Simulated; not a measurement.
Reactions of CH3Cl3OSi, SMILES `CO[Si](Cl)(Cl)Cl`.

Isolated molecules relaxed with PBE0-D4/def2-TZVP; ΔE leaves out vibrations. CCSD(T)/CBS adds triple-zeta CCSD(T) − MP2 to the extrapolated MP2 energy (def2 sets, frozen cores). This one scheme is used for every species. DFT in def2-TZVPP. For Ga outer-core shells are correlated without core-valence functions, which leaves a few kJ/mol of doubt a bond. Scalar relativity is left out up to krypton. One conformer a species, not always the lowest. Close contacts that the SMILES don't draw, and that count in the energies: Cl···Zn 2.90 Å in `[CH3][Zn][S][Si](Cl)(Cl)Cl`.

```json
{"reaction": "`CO[Si](Cl)(Cl)Cl` + `C=CS` → `C=CS[Si](Cl)(Cl)Cl` + CH₃OH", "CCSD/CBS(def2) (kcal/mol)": "15.2", "PBE-D4 (kcal/mol)": "10.6", "MP2/CBS(def2) (kcal/mol)": "12.4", "ωB97X-V (kcal/mol)": "15.0"}
{"reaction": "`CO[Si](Cl)(Cl)Cl` + H–F → `F[Si](Cl)(Cl)Cl` + CH₃OH", "CCSD/CBS(def2) (kcal/mol)": "-5.9", "PBE-D4 (kcal/mol)": "-6.3", "MP2/CBS(def2) (kcal/mol)": "-4.3", "ωB97X-V (kcal/mol)": "-6.6"}
{"reaction": "`CO[Si](Cl)(Cl)Cl` + `CO[Si](F)(F)S` → `CO[Si](F)(F)S[Si](Cl)(Cl)OC` + HCl", "CCSD/CBS(def2) (kcal/mol)": "8.0", "PBE-D4 (kcal/mol)": "5.7", "MP2/CBS(def2) (kcal/mol)": "6.9", "ωB97X-V (kcal/mol)": "7.5"}
{"reaction": "`CO[Si](Cl)(Cl)Cl` + `F[B](F)[AlH2]` → `FB(F)[Si](Cl)(Cl)Cl` + `C[O][AlH2]`", "CCSD/CBS(def2) (kcal/mol)": "-6.4", "PBE-D4 (kcal/mol)": "-8.7", "MP2/CBS(def2) (kcal/mol)": "-7.2", "ωB97X-V (kcal/mol)": "-6.8"}
{"reaction": "`CO[Si](Cl)(Cl)Cl` → Cl₂ + `CO[Si]Cl`", "CCSD/CBS(def2) (kcal/mol)": "121.0", "PBE-D4 (kcal/mol)": "112.8", "MP2/CBS(def2) (kcal/mol)": "128.6", "ωB97X-V (kcal/mol)": "122.3"}
{"reaction": "`CO[Si](Cl)(Cl)Cl` + H–F → `CO[Si](F)(Cl)Cl` + HCl", "CCSD/CBS(def2) (kcal/mol)": "-12.1", "PBE-D4 (kcal/mol)": "-9.7", "MP2/CBS(def2) (kcal/mol)": "-9.2", "ωB97X-V (kcal/mol)": "-12.3"}
{"reaction": "`CO[Si](Cl)(Cl)Cl` + `C[N](C)[GaH2]` → `CO[Si](Cl)(Cl)N(C)C` + `[Cl][GaH2]`", "CCSD/CBS(def2) (kcal/mol)": "-12.2", "PBE-D4 (kcal/mol)": "-10.4", "MP2/CBS(def2) (kcal/mol)": "-10.8", "ωB97X-V (kcal/mol)": "-13.5"}
{"reaction": "`CO[Si](Cl)(Cl)Cl` + `[CH3][Zn][S][Si](F)(F)F` → `[CH3][Zn][S][Si](Cl)(Cl)Cl` + `CO[Si](F)(F)F`", "CCSD/CBS(def2) (kcal/mol)": "-1.9", "PBE-D4 (kcal/mol)": "-0.9", "MP2/CBS(def2) (kcal/mol)": "-2.8", "ωB97X-V (kcal/mol)": "-0.4"}
{"reaction": "`CO[Si](Cl)(Cl)Cl` + `CNC` → `CO[Si](Cl)(Cl)N(C)C` + HCl", "CCSD/CBS(def2) (kcal/mol)": "5.3", "PBE-D4 (kcal/mol)": "6.2", "MP2/CBS(def2) (kcal/mol)": "5.2", "ωB97X-V (kcal/mol)": "5.4"}
{"reaction": "`CO[Si](Cl)(Cl)Cl` + H₂ → `CO[SiH](Cl)Cl` + HCl", "CCSD/CBS(def2) (kcal/mol)": "16.3", "PBE-D4 (kcal/mol)": "17.8", "MP2/CBS(def2) (kcal/mol)": "20.1", "ωB97X-V (kcal/mol)": "17.1"}
```

**Question.** Give the CCSD(T)/CBS values in the same order. (Best estimate.)

**Answer.** The calculation gave: 14.0, -5.4, 7.1, -6.6, 120.6, -11.2, -11.4, -2.2, 4.8, 17.4 kcal/mol.

Largest T1 diagnostic: 0.015, for `C[N](C)[GaH2]`.

Wall times of runs on species here (2 to 17 atoms): PBE-D4/def2-TZVPP single point (24 runs), 0.1 to 10 s each on 2 to 4 threads, plus one NVIDIA H100 GPU for 5 of the runs; PBE0-D4/def2-TZVPP single point (24 runs), 0.05 to 14 s each on 2 to 4 threads, plus one NVIDIA H100 GPU for 5 of the runs; wB97X-V/def2-TZVPP single point (24 runs), 0.15 to 17 s each on 2 to 4 threads, plus one NVIDIA H100 GPU for 5 of the runs; PBE0-D4/def2-TZVP relaxation (24 runs), 0.15 to 94 s each on 2 to 4 threads, plus one NVIDIA H100 GPU for 5 of the runs; CCSD(T)/def2-TZVPP single point (22 runs), 0.1 s to 8.3 min each on 2 to 4 threads, plus one NVIDIA H100 GPU for 3 of the runs; PBE0-D4/def2-TZVP vibrational analysis (21 runs), 0.15 s to 4.9 min each on 2 to 4 threads, plus one NVIDIA H100 GPU for 2 of the runs. They ran on various AMD EPYC, Arm Neoverse and Intel Xeon processors (where recorded). Some hosts and some GPUs were shared, and the program was a development build.
